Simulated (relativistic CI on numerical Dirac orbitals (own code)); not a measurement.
## Electric-dipole transitions in Ra⁷⁷⁺

Calculated at this level of theory: Dirac-Coulomb-Breit CI, orbitals from a KLI potential per configuration, a model potential for QED, unscaled Slater integrals (own radial code, finite nucleus).

Configurations in the expansion (outside the closed core [Ne]): 3s, 3p, 3d, 4s, 4p, 4d, 4f, 5s, 5p, 5d, 5f, 5g, 6s, 6p, 6d, 7s, 7p. Levels of other configurations are missing.

| λ vac (Å) | Lower | Upper | A (s⁻¹) | gf | Branching (%) |
| --- | --- | --- | --- | --- | --- |
| 1.7083 | 3p 2P°_1/2 [2] | 5d 2D_3/2 [16] | 1.11e+14 | 1.95e-01 | 61.9 |
| 1.9264 | 3p 2P°_3/2 [3] | 5d 2D_5/2 [17] | 1.34e+14 | 4.48e-01 | 71.2 |
| 1.9912 | 3d 2D_3/2 [4] | 5f 2F°_5/2 [18] | 1.81e+14 | 6.45e-01 | 62.5 |
| 2.0468 | 3d 2D_5/2 [5] | 5f 2F°_7/2 [19] | 1.81e+14 | 9.09e-01 | 65.4 |
| 2.2813 | 3s 2S_1/2 [1] | 4p 2P°_3/2 [8] | 6.65e+13 | 2.08e-01 | 71.9 |
| 2.3349 | 3p 2P°_1/2 [2] | 4d 2D_3/2 [9] | 1.88e+14 | 6.16e-01 | 79.0 |
| 2.4401 | 3s 2S_1/2 [1] | 4p 2P°_1/2 [7] | 1.49e+14 | 2.67e-01 | 77.1 |
| 2.7382 | 3p 2P°_3/2 [3] | 4d 2D_5/2 [10] | 2.57e+14 | 1.73e+00 | 99.3 |
| 2.7882 | 3p 2P°_3/2 [3] | 4d 2D_3/2 [9] | 4.63e+13 | 2.16e-01 | 19.4 |
| 2.8562 | 3d 2D_3/2 [4] | 4f 2F°_5/2 [11] | 5.11e+14 | 3.75e+00 | 93.2 |
| 2.9599 | 3d 2D_5/2 [5] | 4f 2F°_7/2 [12] | 5.24e+14 | 5.50e+00 | 99.6 |
| 2.9855 | 3d 2D_5/2 [5] | 4f 2F°_5/2 [11] | 3.45e+13 | 2.76e-01 | 6.3 |
| 3.1641 | 3p 2P°_3/2 [3] | 4s 2S_1/2 [6] | 1.25e+14 | 3.76e-01 | 76.9 |
| 3.9829 | 4p 2P°_3/2 [8] | 6d 2D_5/2 [26] | 3.17e+13 | 4.53e-01 | 25.0 |
| 5.1903 | 4p 2P°_1/2 [7] | 5d 2D_3/2 [16] | 3.12e+13 | 5.03e-01 | 17.3 |
| 5.4972 | 4s 2S_1/2 [6] | 5p 2P°_1/2 [14] | 3.27e+13 | 2.96e-01 | 21.4 |
| 5.9697 | 4p 2P°_3/2 [8] | 5d 2D_5/2 [17] | 5.05e+13 | 1.62e+00 | 26.8 |
| 6.1645 | 4d 2D_3/2 [9] | 5f 2F°_5/2 [18] | 8.99e+13 | 3.07e+00 | 31.0 |
| 6.3627 | 4d 2D_5/2 [10] | 5f 2F°_7/2 [19] | 9.54e+13 | 4.63e+00 | 34.5 |
| 6.5002 | 4f 2F°_5/2 [11] | 5g 2G_7/2 [20] | 1.55e+14 | 7.85e+00 | 94.8 |
| 6.5865 | 4f 2F°_7/2 [12] | 5g 2G_9/2 [21] | 1.58e+14 | 1.03e+01 | 98.3 |
| 6.9997 | 4p 2P°_3/2 [8] | 5s 2S_1/2 [13] | 4.08e+13 | 5.99e-01 | 31.9 |
| 9.7322 | 5p 2P°_1/2 [14] | 6d 2D_3/2 [25] | 8.00e+12 | 4.54e-01 | 6.5 |
| 11.064 | 5p 2P°_3/2 [15] | 6d 2D_5/2 [26] | 1.45e+13 | 1.60e+00 | 11.4 |
| 11.326 | 3p 2P°_1/2 [2] | 3d 2D_3/2 [4] | 7.03e+12 | 5.41e-01 | 99.8 |
| 11.527 | 3s 2S_1/2 [1] | 3p 2P°_3/2 [3] | 9.40e+12 | 7.49e-01 | 100.0 |
| 12.554 | 5d 2D_5/2 [17] | 6p 2P°_3/2 [24] | 5.35e+12 | 5.05e-01 | 9.0 |
| 13.102 | 5p 2P°_3/2 [15] | 6s 2S_1/2 [22] | 1.60e+13 | 8.25e-01 | 17.8 |
| 13.359 | 5d 2D_3/2 [16] | 6p 2P°_1/2 [23] | 9.78e+12 | 5.23e-01 | 9.1 |
| 20.888 | 6d 2D_5/2 [26] | 7p 2P°_3/2 [29] | 2.75e+12 | 7.20e-01 | 6.4 |
| 22.001 | 6p 2P°_3/2 [24] | 7s 2S_1/2 [27] | 7.27e+12 | 1.06e+00 | 11.5 |
| 22.352 | 6d 2D_3/2 [25] | 7p 2P°_1/2 [28] | 4.84e+12 | 7.26e-01 | 6.6 |
| 28.096 | 4p 2P°_1/2 [7] | 4d 2D_3/2 [9] | 1.98e+12 | 9.35e-01 | 0.8 |
| 28.134 | 4s 2S_1/2 [6] | 4p 2P°_3/2 [8] | 2.24e+12 | 1.06e+00 | 2.4 |
| 29.578 | 3p 2P°_3/2 [3] | 3d 2D_5/2 [5] | 4.95e+11 | 3.90e-01 | 99.5 |
| 56.106 | 5s 2S_1/2 [13] | 5p 2P°_3/2 [15] | 7.23e+11 | 1.37e+00 | 0.9 |
| 56.259 | 5p 2P°_1/2 [14] | 5d 2D_3/2 [16] | 6.76e+11 | 1.28e+00 | 0.4 |
| 73.465 | 4p 2P°_3/2 [8] | 4d 2D_5/2 [10] | 1.38e+11 | 6.72e-01 | 0.1 |
| 98.441 | 6s 2S_1/2 [22] | 6p 2P°_3/2 [24] | 2.86e+11 | 1.66e+00 | 0.5 |
| 98.826 | 6p 2P°_1/2 [23] | 6d 2D_3/2 [25] | 2.75e+11 | 1.61e+00 | 0.2 |
| 146.52 | 5p 2P°_3/2 [15] | 5d 2D_5/2 [17] | 4.80e+10 | 9.27e-01 | 0.0 |
| 158.14 | 7s 2S_1/2 [27] | 7p 2P°_3/2 [29] | 1.30e+11 | 1.95e+00 | 0.3 |
| 194.32 | 5d 2D_3/2 [16] | 5f 2F°_5/2 [18] | 1.61e+10 | 5.47e-01 | 0.0 |
| 256.35 | 6p 2P°_3/2 [24] | 6d 2D_5/2 [26] | 1.98e+10 | 1.17e+00 | 0.0 |
| 306.31 | 5d 2D_5/2 [17] | 5f 2F°_7/2 [19] | 4.43e+09 | 4.99e-01 | 0.0 |

Terms are leading LS components. Brackets give the number of a level in order of energy, since labels repeat. The list gives strong lines, with weight on those to low levels, without lines whose two gauges differ by over a factor of 2.5. Levels whose partners in the same complex of configurations lie outside the list can be far off, and so can their lines. Rates are taken at the computed energies, electric ones in the length gauge.

At this charge energies of transitions that change n are usually good to better than 1 %, and those within a shell (Δn = 0) to a few per cent.

The run behind this took 0.74 s of wall time on one thread (processor not recorded).
